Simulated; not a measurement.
All-electron atom: In III in [Kr] 4d10 5s0.5 5d0.5 (fractional occupations, a model configuration). Calculated with a radial shooting solver on a logarithmic mesh with Libxc functionals: scalar-relativistic Kohn-Sham, SCAN, spin-polarised, spherical densities, finite nucleus; open shells are filled with parallel spins first (spin-orbit coupling, left out, can overturn this in heavy ions); meta-GGA in the generalised Kohn-Sham scheme; Fermi nuclear charge, rms radius 4.6156 fm.

Local quantities along the radius. ELF = 1/(1 + alpha^2) is the electron localisation function; alpha = (tau - tau_W)/tau_unif compares the Pauli kinetic energy density with that of the uniform gas (summed over spins); -r V(r) is the screened charge that the Kohn-Sham potential of spin up presents (atomic units). tau is taken from the large components.

r (bohr)    ELF    alpha  -r V(r)
0.001194  0.999  0.02290    48.76
0.001619  0.999  0.02315    48.66
0.002194  0.999  0.02417    48.52
0.00295   0.999  0.02619    48.33
0.003998  0.999  0.02983    48.08
0.005418  0.999  0.03609    47.74
0.007342  0.998  0.04717    47.28
0.009951  0.995  0.06808    46.68
0.01338   0.988   0.1099    45.91
0.01813   0.958   0.2087    44.90
0.02457   0.826   0.4590    43.68
0.0333    0.489    1.021    41.79
0.04514   0.314    1.476    39.84
0.06068   0.482    1.036    37.36
0.08224   0.731   0.6065    34.70
0.1115    0.705   0.6464    31.43
0.1511    0.375    1.290    27.72
0.2047    0.404    1.215    23.39
0.2752    0.727   0.6122    19.84
0.373     0.709   0.6410    16.02
0.5056    0.214    1.914    12.15
0.6852    0.468    1.065    9.118
0.9286    0.772   0.5441    6.737
1.258     0.624   0.7755    4.299
1.692     0.303    1.517    3.551
2.293     0.099    3.013    2.956
3.108     0.041    4.855    2.681
4.212     0.035    5.282    2.551
5.708     0.023    6.524    2.454
7.675     0.004    15.29    2.289
10.4      0.000    88.14    2.104

On this mesh the ELF has minima near r = 0.045, 0.18, 0.59 bohr, which separate the shells, and maxima near 0.0012 (1.00), 0.096 (0.76), 0.32 (0.77), 0.93 (0.77).

Self-consistent cycle (total energy in hartree, residual of the potential): 1: -5875.972069, 7e+00; 2: -5880.127220, 3e+00; 3: -5881.418658, 9e-01; 4: -5881.479074, 3e-01; 5: -5881.511831, 4e-02; 6: -5881.512723, 9e-03; 7: -5881.512874, 1e-03; 8: -5881.512838, 2e-04; 9: -5881.512834, 8e-05; 10: -5881.512832, 1e-05; 11: -5881.512833, 7e-06; 12: -5881.512833, 5e-06; 13: -5881.512833, 6e-07.

Run time: the calculation behind this needed 0.37 s on one thread (processor not recorded).
